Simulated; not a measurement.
The numbers below are computed, except where a source is named.
All-electron atom: Ba in [Kr] 4d10 5p6 6s2 6p2 (not the ground configuration).

Level of theory: scalar-relativistic Kohn-Sham, B86b exchange with PBE correlation, spin-polarised, spherical densities, finite nucleus; open shells are filled with parallel spins first (spin-orbit coupling, left out, can overturn this in heavy ions); Fermi nuclear charge, rms radius 4.8378 fm (a radial shooting solver on a logarithmic mesh with Libxc functionals).

Energy parts (hartree):
part                       energy
total                  -8133.3544
kinetic                 8585.4199
electron-nucleus      -19652.9078
Hartree                 3131.8402
exchange-correlation    -197.7067

Orbitals (lengths in bohr, moments of r in powers of bohr; r(90%) holds 90 % of the orbital's charge):
orbital  occ.  eigenvalue (hartree)      <r>  r(90%)      <r^4>
1s up       1             -1369.848  0.02558  0.0461  2.074e-06
1s down     1             -1369.847  0.02558  0.0461  2.074e-06
2s up       1             -216.9728   0.1097   0.170  0.0003466
2s down     1             -216.9725   0.1097   0.170  0.0003466
2p up       3             -194.6242  0.09618   0.157  0.0002524
2p down     3             -194.6238  0.09618   0.157  0.0002524
3s up       1             -46.22295   0.2919   0.428    0.01437
3s down     1             -46.22251   0.2919   0.428    0.01437
3p up       3             -39.05697   0.2899   0.434    0.01503
3p down     3             -39.05645   0.2899   0.434    0.01503
3d up       5             -28.64796   0.2665   0.417    0.01272
3d down     5             -28.64746   0.2665   0.417    0.01272
4s up       1              -9.48501   0.6733   0.967     0.3808
4s down     1              -9.48396   0.6733   0.967     0.3807
4p up       3              -7.17120   0.7144    1.04     0.5042
4p down     3              -7.17010   0.7144    1.04     0.5040
4d up       5              -3.80747   0.7964    1.20     0.8826
4d down     5              -3.80603   0.7962    1.20     0.8817
5s up       0              -1.62767    1.578    2.25      11.25
5s down     0              -1.62386    1.579    2.25      11.26
5p up       3              -1.03296    1.800    2.60      19.92
5p down     3              -1.02989    1.799    2.60      19.74
5d up       0              -0.28733    2.588    3.94      103.0
5d down     0              -0.27922    2.524    3.80      90.23
6s up       1              -0.23578    3.936    5.62      434.5
6s down     1              -0.20647    3.864    5.56      415.5
6p up       2              -0.12027    4.825    6.96       1026
6p down     0              -0.08597    4.891    7.15       1144

The highest occupied level is 6p up at -3.273 eV. The configuration is held as typed, so some empty levels lie below it. The electron density at the nucleus is 3.342e+05 e/bohr^3 (large components only). Summed over all electrons, <r^2> = 121.8 bohr^2, which gives a Langevin (diamagnetic) susceptibility term of -96.5 x 10^-6 cm^3/mol. The density falls to 0.001 e/bohr^3 at r = 5.99 bohr. Spin moment in Bohr magnetons: 2. The spin density at the nucleus is -2.210 e/bohr^3 (1s -0.084, 2s 0.017, 3s 0.015, 4s 0.038, 6s -2.196).

Cost: the run behind this took 0.35 s of wall time on one thread (processor not recorded).
